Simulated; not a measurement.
Basis sets compared for `Fc1cc(-c2sc(C(F)(F)F)cc2F)sc1-c1cc(F)c(-c2cc(F)c(C(F)(F)F)s2)s1`. Charge 0, multiplicity 1. Geometry PBE-D4/def2-SVP. The program on 2 threads of AMD EPYC 7R13 on a shared host and a share (18 GiB) of an NVIDIA H100 80GB HBM3; times are rough, and most runs start from earlier orbitals.

| atom | x (Å) | y (Å) | z (Å) |
| --- | --- | --- | --- |
| F1 | -3.608 | 0.240 | -1.336 |
| C2 | -2.604 | -0.598 | -1.045 |
| C3 | -2.716 | -1.994 | -1.215 |
| C4 | -1.548 | -2.661 | -0.847 |
| C5 | -1.285 | -4.075 | -0.877 |
| S6 | -2.480 | -5.224 | -1.437 |
| C7 | -1.405 | -6.564 | -1.165 |
| C8 | -1.868 | -7.969 | -1.404 |
| F9 | -2.691 | -8.407 | -0.420 |
| F10 | -2.557 | -8.071 | -2.565 |
| F11 | -0.815 | -8.812 | -1.458 |
| C12 | -0.177 | -6.167 | -0.669 |
| C13 | -0.124 | -4.761 | -0.513 |
| F14 | 0.960 | -4.119 | -0.056 |
| S15 | -0.324 | -1.529 | -0.294 |
| C16 | -1.374 | -0.152 | -0.551 |
| C17 | -0.967 | 1.196 | -0.268 |
| C18 | -1.698 | 2.375 | -0.433 |
| C19 | -0.958 | 3.510 | -0.039 |
| F20 | -1.462 | 4.749 | -0.113 |
| C21 | 0.335 | 3.258 | 0.428 |
| C22 | 1.317 | 4.203 | 0.892 |
| C23 | 1.178 | 5.583 | 1.052 |
| C24 | 2.372 | 6.177 | 1.526 |
| F25 | 2.472 | 7.486 | 1.767 |
| C26 | 3.422 | 5.291 | 1.723 |
| C27 | 4.782 | 5.583 | 2.269 |
| F28 | 4.764 | 5.806 | 3.606 |
| F29 | 5.618 | 4.537 | 2.048 |
| F30 | 5.321 | 6.682 | 1.695 |
| S31 | 2.931 | 3.673 | 1.323 |
| S32 | 0.629 | 1.532 | 0.379 |
| H33 | -3.622 | -2.485 | -1.592 |
| H34 | 0.648 | -6.849 | -0.430 |
| H35 | -2.722 | 2.416 | -0.821 |
| H36 | 0.259 | 6.140 | 0.840 |

B3LYP takes the VWN-RPA correlation. Single mean-field runs in def2-SVP, def2-TZVP are fitted with def2-universal-jkfit.

Binding counts from free atoms (F doublet, C triplet, S triplet, H doublet) in the same basis, without a counterpoise term.

| level | functions | energy (Eh) | HOMO (eV) | LUMO (eV) | binding per atom (eV) | wall time |
| --- | --- | --- | --- | --- | --- | --- |
| PBE-D4/def2-SVP | 484 | -3275.3968 | -5.17 | -3.40 | 5.50 | 6 s |
| B3LYP-D4/6-31G | 312 | -3278.9699 | -5.92 | -3.08 | 4.72 | 5.5 s |
| PBE0-D4/def2-SVP | 484 | -3275.5181 | -6.11 | -2.99 | 5.28 | 8 s |

Problem. Estimate the rows for PBE-D4/def2-TZVP (with forces), B3LYP-D4/def2-TZVP, PBE0-D4/def2-TZVP.

Solution. 
| level | functions | energy (Eh) | HOMO (eV) | LUMO (eV) | binding per atom (eV) | wall time |
| --- | --- | --- | --- | --- | --- | --- |
| PBE-D4/def2-TZVP (with forces) | 1040 | -3277.8941 | -5.26 | -3.51 | 5.38 | 9.5 s |
| B3LYP-D4/def2-TZVP | 1040 | -3280.3789 | -5.91 | -3.13 | 5.04 | 8 s |
| PBE0-D4/def2-TZVP | 1040 | -3278.0100 | -6.08 | -3.01 | 5.18 | 8.5 s |
